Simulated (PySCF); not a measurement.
PySCF was given this input:
```python
from pyscf import gto, scf, mcscf
import numpy

mol = gto.Mole()
mol.atom = '''
    Si   -0.08681265   -0.19529131   -0.83911234
    Cl    1.20624614    2.09236742   -1.88490635
    Br    0.65131155   -0.59936546    1.21080191
    C    -1.93855015    0.09718524   -0.72317011
    C    -2.67451861   -0.03026276    0.37102783
    H     0.28294158   -1.37759400   -1.59892096
    H    -2.42480429    0.39653251   -1.64402521
    H    -2.24894672   -0.32344909    1.31812206
    H    -3.73691860    0.15608454    0.37102039
'''
mol.basis = 'sto-3g'
mol.verbose = 3
mol.build()

mf = scf.RHF(mol)
mf.kernel()
mc = mcscf.CASSCF(mf, 8, 10)
mc.fix_spin_(ss=0.0)
mc.kernel()
occ = numpy.linalg.eigvalsh(mc.fcisolver.make_rdm1(mc.ci, mc.ncas, mc.nelecas))[::-1]
ss = mc.fcisolver.spin_square(mc.ci, mc.ncas, mc.nelecas)[0]
print('natural occupations', occ.round(4), ' <S^2>', round(ss, 4))
```

**Question.** What SCF-reference HOMO energy does CASSCF(10,8)/STO-3G run with PySCF give?

**Answer.** -8.15 eV

**Question.** What is the computed SCF-reference dipole moment (CASSCF(10,8)/STO-3G)?

**Answer.** 5.56 D

**Question.** Give the total energy at the level CASSCF(10,8)/STO-3G.

**Answer.** -3362.0458 Eh

**Question.** What is the computed natural occupations of the active orbitals (CASSCF(10,8)/STO-3G)?

**Answer.** 2.00, 2.00, 1.98, 1.89, 1.86, 0.14, 0.11, 0.02

**Question.** What nuclear repulsion energy does CASSCF(10,8)/STO-3G give?

**Answer.** 439.2655 Eh

**Question.** Predict the SCF-reference Mulliken (on the basis functions themselves) charges in atom order from CASSCF(10,8)/STO-3G.

**Answer.** Si1 0.82, Cl2 -0.46, Br3 -0.18, C4 -0.24, C5 -0.10, H6 -0.09, H7 0.08, H8 0.08, H9 0.08
